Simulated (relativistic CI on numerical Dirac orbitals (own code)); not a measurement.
**Slater and spin-orbit integrals, Rg38+**

Method of calculation: Dirac-Coulomb-Breit CI, separate exchange-only KLI orbitals for each configuration, model QED (radiative potential, 1s self-energy scaled to tabulated hydrogen-like ionisation energies up to Z = 110 and extrapolated), unscaled Slater integrals (own radial code, finite nucleus).

Slater integrals F^k, G^k are unscaled and averaged over j, outside the closed core [Kr] 4d10 4f14; ζ comes from projecting the Hamiltonian with its Breit term on Σ l·s of the shell.

- 5s²5p⁶5d⁵: F^2(5d,5d) = 194000, F^4(5d,5d) = 134540, ζ(5d) = 120310 cm⁻¹; <r>(5d) = 0.5325, <r^2>(5d) = 0.3192 (bohr units).
- 5s²5p⁶5d⁴5f: F^2(5d,5d) = 194000, F^4(5d,5d) = 134540, ζ(5d) = 120520, F^2(5d,5f) = 186690, F^4(5d,5f) = 128160, G^1(5d,5f) = 229360, G^3(5d,5f) = 148630, G^5(5d,5f) = 109320, ζ(5f) = 22358 cm⁻¹; <r>(5d) = 0.5324, <r^2>(5d) = 0.3191, <r>(5f) = 0.5575, <r^2>(5f) = 0.3526 (bohr units).
- 5s²5p⁵5d⁶: ζ(5p) = 1.2476e+06, F^2(5d,5d) = 194070, F^4(5d,5d) = 134590, F^2(5p,5d) = 199420, G^1(5p,5d) = 243530, G^3(5p,5d) = 156140, ζ(5d) = 120740 cm⁻¹; <r>(5p) = 0.4895, <r^2>(5p) = 0.2693, <r>(5d) = 0.5322, <r^2>(5d) = 0.3189 (bohr units).

Give the Racah parameters of the d shell in 5s²5p⁶5d⁵.

B = F²/49 − 5F⁴/441 = 2434 cm⁻¹ and C = 35F⁴/441 = 10678 cm⁻¹.

Averages of the first 10 configurations, taken without configuration mixing, which lowers the lowest level and can move excited configurations by several eV; other configurations of the list can lie among them:

| Configuration | Parity | States | Average energy above the lowest level (eV) |
| --- | --- | --- | --- |
| 5s²5p⁶5d⁵ | even | 252 | 76.5 |
| 5s²5p⁶5d⁴5f | odd | 2940 | 303.9 |
| 5s²5p⁵5d⁶ | odd | 1260 | 348.1 |
| 5s²5p⁶5d³5f6s | odd | 3360 | 584.9 |
| 5s²5p⁶5d⁴6p | odd | 1260 | 476.4 |
| 5s²5p⁶5d³6s6p | odd | 1440 | 757.7 |
| 5s²5p⁶5d³6s² | even | 120 | 640.2 |
| 5s²5p⁶5d²5f6s² | odd | 630 | 870.2 |
| 5s²5p⁶5d²6s²6p | odd | 270 | 1043.3 |
| 5p⁶5d⁷ | even | 120 | 1168.3 |

Run time: the run behind this took 2 s of wall time on one thread of Arm Neoverse N1. The host was shared with other jobs.
